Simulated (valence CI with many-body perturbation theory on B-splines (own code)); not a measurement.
# Fm LXXX: what the settings do

Calculated by relativistic CI+MBPT: three valence electrons over a frozen Dirac-Fock core [Ar], a basis of 6 s, 6 p, 5 d, 5 f, 1 g functions for each j, with the one-electron correlation potential Σ1 (screened to all orders), the two-electron term Σ2, the three-electron term Σ3, Breit, model QED; selected single and double excitations, second order for the rest, scaled by the run's own slope (own B-spline code, finite nucleus).

The last digits are not significant, and no measured levels were compared; by estimate large intervals hold to a few tenths of a per cent, small ones and those within an open d or f shell to about a per cent. The list stops below the first excitations out of the core. Only levels of the ground parity were solved; by the run's estimate the other parity begins above the list, which can be wrong where configurations are misplaced.

The reference run has the lowest level (3d3/2^3) J=3/2 and an ionisation energy of 10862.6 eV. Its largest variational space holds 1995 state functions.

Levels are named by their leading jj configuration (3d3/2^4 stands for four electrons in 3d with j = 3/2), which in mixed levels can hold well under half, so a name can repeat and another be missing. Letters in brackets count levels of one name in rising energy.

Changed runs:
A. natural orbitals for correlation on → off
B. averaging of valence orbitals over low configurations on → off
C. core polarisation of operators on → off
D. box radius (bohr) 1.4326 → 0.45 (bad on purpose)

Excitation energies of the reference run in cm⁻¹, and shifts in cm⁻¹:

```
                    Level  Reference      A      B  C      D
(3d3/2^2 3d5/2) J=5/2 [a]    2341360  -1228   +155  0   +197
    (3d3/2^2 3d5/2) J=3/2    2411640   -762    +72  0   +213
    (3d3/2^2 3d5/2) J=9/2    2436260   -963    +40  0   +223
    (3d3/2^2 3d5/2) J=7/2    2455380   -801    +40  0   +222
    (3d3/2^2 3d5/2) J=1/2    2474970   -354    -14  0   +226
(3d3/2^2 3d5/2) J=5/2 [b]    2777140  +1296   -230  0   +246
   Ionisation energy (eV)    10862.6   -0.4  +0.04  0  -0.13
```

No effect on these energies: C.

Run times: 5 timed runs behind this took 11 to 15 s of wall time each (median 14 s), on one thread of Arm Neoverse V1. The hosts were shared, so the times are rough.
